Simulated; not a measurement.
(EtBe-mu-H)2 (C₄H₁₂Be₂). The state is a singlet with charge 0. Geometry PBE-D4/def2-SVP, basis def2-TZVP.

| run | HOMO (eV) | LUMO (eV) |
| --- | --- | --- |
| A | -7.44 | -1.90 |
| B | -6.14 | -2.73 |
| C | -8.68 | -1.08 |
| D | -6.45 | -2.58 |
| E | -6.37 | -2.38 |

Another isomer (singlet) lies 1.01 eV lower at PBE0-D4/def2-TZVP; other spin states weren't run for this one.

**Question.** The runs used B97M-V, BHLYP, PBE, PBE0, r2SCAN. Estimate which is which.

**Answer.** A PBE0 (25 % exact exchange); B PBE (0 % exact exchange); C BHLYP (50 % exact exchange); D B97M-V (0 % exact exchange); E r2SCAN (0 % exact exchange). Exact exchange lowers occupied and raises empty levels; among semilocal functionals meta-GGAs tend to open the gap a little, and such runs are hard to tell apart. The gap grows from 3.41 eV (PBE) to 7.61 eV (BHLYP).

Timing: 5 timed runs behind this (inputs of 18 atoms) needed 1.1 to 3.3 s of wall time each (median 1.2 s), on 4 threads of AMD EPYC 9R45. The hosts were shared, so the times are rough. The program was a development build.
